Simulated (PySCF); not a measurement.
# C₆ coefficients of unlike pairs at TPSS

Calculated with PySCF 2.14 from the dipole response of each species, C₆(A,B) = (3/π) ∫ α_A(iu) α_B(iu) du, in atomic units, from isotropic polarisabilities. For ions this is the dispersion term alone; charge-induced terms of lower order in 1/R come first.

```csv
species,configuration,basis,relativity,α (bohr³),C₆ (like pair)
Sn²⁺,[Kr] 4d10 5s2 (1S),aug-cc-pVTZ-PP with ECP28MDF (6s5p4d2f),core potential,15.33,80.92
Cr²⁺,[Ar] 3d4 (5D),aug-cc-pwCVTZ-DK (10s9p7d4f3g),spin-free X2C,4.580,13.80
At³⁺,[Xe] 4f14 5d10 6s2 6p2 (3P),aug-cc-pVQZ-PP with ECP60MDF (7s7p5d3f2g),core potential,11.31,76.75
Ca,[Ar] 4s2 (1S),dyall-av3z (25s18p5d4f),spin-free X2C,169.9,2464
```

(1) Estimate C₆ for At³⁺ with Sn²⁺.

No spin-orbit coupling is included, so At³⁺, close to jj coupling, stand for model states.

The other pairs:

| pair | C₆ |
| --- | --- |
| Ca, Cr²⁺ | 121.2 |
| At³⁺, Cr²⁺ | 32.35 |
| Ca, Sn²⁺ | 363.3 |
| Cr²⁺, Sn²⁺ | 31.59 |
| Ca, At³⁺ | 299.3 |

## Answers

(1) The integral gives 76.44. The combination rule 2 C_A C_B / (C_A α_B/α_A + C_B α_A/α_B) gives 75.86 and the geometric mean 78.81.
